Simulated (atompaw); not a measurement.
## Building the PAW (atompaw) potential for americium (Am) (PBEsol, scalar-relativistic).

atompaw 4.2.0.5 input, output lines left out:

```
Am 95
GGA-PBESOL scalarrelativistic loggrid 2001 logderivrange -6 5 276
7 7 6 5 0 0
7 0 1
7 1 0
6 2 0
5 3 7
0 0 0
c
c
c
c
c
v
v
c
c
c
c
v
v
c
c
c
v
c
v
3
3.00 2.65 2.85 2.70
n
n
y
0.45
n
y
2.4
n
custom polynom2 7 10 vanderbiltortho gaussian
4 0.5 troulliermartins
2.25
2.30
2.65
3.00
3.00
3.00
3.00
1.65
```

All-electron outer shells of the reference configuration (PBEsol, scalar-relativistic, ld1.x):

```csv
shell,level (eV),outermost node (bohr),outermost maximum (bohr)
5p,-238.94,0.39,0.67
5d,-117.38,0.41,0.75
6s,-57.24,0.73,1.26
6p,-29.25,0.83,1.52
7s,-9.04,1.65,3.23
5f,-8.84,0.41,0.96
6d,-6.75,1.01,2.33
7p,-5.02,2.11,4.46
```

Results:

```json
{
 "Cutoffs needed": "30 Ry and 70 Ry (the cutoffs (Ry, on a coarse ladder) from which the occupation-weighted sum of valence levels, in a spherical-Bessel basis at the reference potential, stays within 10 and 1 mRy of its value at 400 Ry)",
 "Ghost test": "no extra level below or beside the all-electron valence levels (s, p, d, f tested) (spherical-Bessel basis up to 400 Ry, 20 bohr box)",
 "Lowest eigenvalue of the overlap operator": "0.67 (p channel)",
 "Overlap eigenvalues printed by atompaw (projector basis)": "0.00112, 0.674, 0.722, 1.62, 34.2, 620, 6.44e+04, 1.31e+06",
 "Share of each valence orbital outside the PAW sphere": "6s 0 %, 7s 71 %, 6p 3 %, 7p 92 %, 6d 44 %, 5f 3 %"
}
```

Generation and tests took about 17 s on one core of a shared server CPU.
